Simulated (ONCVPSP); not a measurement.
## LDA (Perdew-Zunger) ONCV dataset for americium, scalar-relativistic all-electron reference.

```json
{"Element": "americium", "Generator": "ONCVPSP 4.0.1", "Type": "optimised norm-conserving Vanderbilt (ONCV)", "Functional": "LDA (Perdew-Zunger)", "Relativity": "scalar-relativistic", "Frozen core": "[Xe] 4f14 5d10", "Valence charge": "17", "Reference configuration": "5f7 6s2 6p6 7s1 7p1", "Partial waves": "6s+7s: rc 2.10 bohr, ncon 4, nbas 7, qcut 7.6 1/bohr, 2 projectors; 6p+7p: rc 2.80 bohr, ncon 4, nbas 9, qcut 4 1/bohr, 2 projectors; d scattering state at 0.29 Ha: rc 2.50 bohr, ncon 4, nbas 8, qcut 3.3 1/bohr, 2 projectors, debl 1.2 Ha; 5f: rc 1.85 bohr, ncon 4, nbas 8, qcut 9.7 1/bohr, 2 projectors, debl 2.4 Ha", "Local potential": "polynomial inside 1.45 bohr (lpopt 5, dvloc0 1 Ha)", "Core correction": "Teter function, fcfact 5.75, rcfact 1.15"}
```

All-electron outer shells of the reference configuration (LDA (Perdew-Zunger), scalar-relativistic, ld1.x):

```csv
shell,level (eV),outermost node (bohr),outermost maximum (bohr)
5d,-112.78,0.41,0.75
6s,-52.71,0.73,1.26
6p,-24.66,0.83,1.52
7s,-5.09,1.65,3.31
5f,-4.28,0.41,0.96
6d,-2.55,1.01,2.39
7p,-1.75,2.13,4.93
```

Does this generation succeed?

No. ONCVPSP 4.0.1 stopped with "ERROR pspot: first pseudo wave function has node, program will stop": the optimised pseudo-wave of the first projector has a node, so the radial equation cannot be inverted for a potential. It happened in the s channel.

Time and hardware: the ONCVPSP run behind this lasted 0.36 s of wall time on one thread (processor not recorded).
